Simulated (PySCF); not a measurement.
C$_{2}$H$_{6}$AlF, triplet, at a GFN2-xTB geometry (such geometries of metal compounds can be far from the true shape) (a higher spin typed on purpose: for a closed-shell molecule this is an excited state).

Here is a job for PySCF.
```python
from pyscf import gto, scf

mol = gto.Mole()
mol.atom = '''
    Al    0.19980914   -0.19312548    0.17540542
    C     1.86426202   -0.01408556   -1.33131879
    H     2.71149304   -0.59501172   -0.98260111
    H     2.10194063    1.04149136   -1.40422681
    H     1.47358845   -0.39396865   -2.26892868
    C    -1.33990430   -0.49273228    1.79163399
    H    -2.20356044   -0.94327075    1.31501834
    H    -1.57520826    0.49218926    2.17972022
    H    -0.91915931   -1.13736804    2.55602788
    F    -0.81475103    0.78749742   -0.71524128
'''
mol.basis = 'sto-3g'
mol.spin = 2
mol.verbose = 4
mol.build()

mf = scf.UHF(mol)
mf.kernel()
```

Problem. What does this run give for the Mulliken (on the basis functions themselves) charges in atom order, nuclear repulsion energy?

Solution. 
```
Quantity                                                                                                                                                   Result
------------------------------------------------------------------  ---------------------------------------------------------------------------------------------
Mulliken (on the basis functions themselves) charges in atom order  Al1 0.60, C2 -0.25, H3 0.05, H4 0.05, H5 0.05, C6 -0.25, H7 0.05, H8 0.05, H9 0.05, F10 -0.41
nuclear repulsion energy                                                                                                                              145.7623 Eh
```

These values belong to the state on which the SCF converged, which isn't shown to be the lowest.
